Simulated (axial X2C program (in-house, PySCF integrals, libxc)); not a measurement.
SPaS: the levels of the configuration f(δφ)0 s1 f(π)0

Calculated with an axial X2C code built on PySCF integrals: two-component X2C with atomic mean-field Coulomb and Gaunt terms, basis S dyall-v2z, Pa dyall-v2z (cores contracted in-house). Orbitals come from Hartree–Fock averaged over the configuration Pa f(δφ)0 s1 f(π)0; CI then distributes these electrons over the f(δφ), s, f(π) shells of Pa.

S–Pa–S held linear, both bonds 2.341 Å (near the minimum of the configuration average).

Active spinors (ω > 0):

```
shell    ω  ε (eV)                    character
f(δφ)  3/2    2.68                     98% Pa f
f(δφ)  5/2    2.74                    100% Pa f
f(δφ)  5/2    3.16                    100% Pa f
f(δφ)  7/2    3.18                    100% Pa f
    s  1/2   -3.78           62% Pa s, 33% Pa d
 f(π)  1/2    2.48  68% Pa f, 17% Pa p, 12% S p
 f(π)  3/2    2.63           75% Pa f, 20% Pa p
```

Lowest levels of this model:

```tsv
Ω	energy (cm⁻¹)	g∥	configuration
1/2	0	2.00	100% s1
5/2	13991	4.20	100% f(δφ)1
3/2	15141	2.22	100% f(δφ)1
7/2	17739	8.00	100% f(δφ)1
5/2	18656	5.80	100% f(δφ)1
3/2	21178	3.79	100% f(π)1
1/2	21686	0.89	100% f(π)1
```

g∥ is the magnitude of 2⟨Lz + ge Sz⟩ for the +Ω component.

Question: From Ω and g∥ of the lowest level, whose 2⟨Lz + ge Sz⟩ is positive, find ⟨Sz⟩ and ⟨Lz⟩ (ge = 2.0023).

Answer: Ω = ⟨Lz⟩ + ⟨Sz⟩ = 1/2 and ⟨Lz⟩ + ge⟨Sz⟩ = 1.000, so ⟨Sz⟩ = 0.50 and ⟨Lz⟩ = 0.00.

Occupations of the active spinors in the lowest level by ω, shell by shell in order of energy: -7/2: 0.00; -5/2: 0.00 0.00; -3/2: 0.00 0.00; -1/2: 0.00 0.00; 1/2: 1.00 0.00; 3/2: 0.00 0.00; 5/2: 0.00 0.00; 7/2: 0.00. The leading determinant has weight 1.00 among 2.

This point took 3.2 s on 1 thread of Intel(R) Xeon(R) Platinum 8375C CPU @ 2.90GHz (Ice Lake), with other jobs on the host.

Dynamic correlation is missing, so gaps between terms are too wide and other configurations may lie lower; the lowest level listed is that of this model, not necessarily the ground state. At most 6 roots were kept for each Ω > 0 (twice that for Ω = 0) within 3.5 eV of the lowest, so higher up levels can be missing between those listed; levels with Ω > 0 are doubly degenerate and listed once, Ω = 0 levels singly. States that fill the shells left empty in the average are placed too high. The molecule was held linear; bending was not examined.
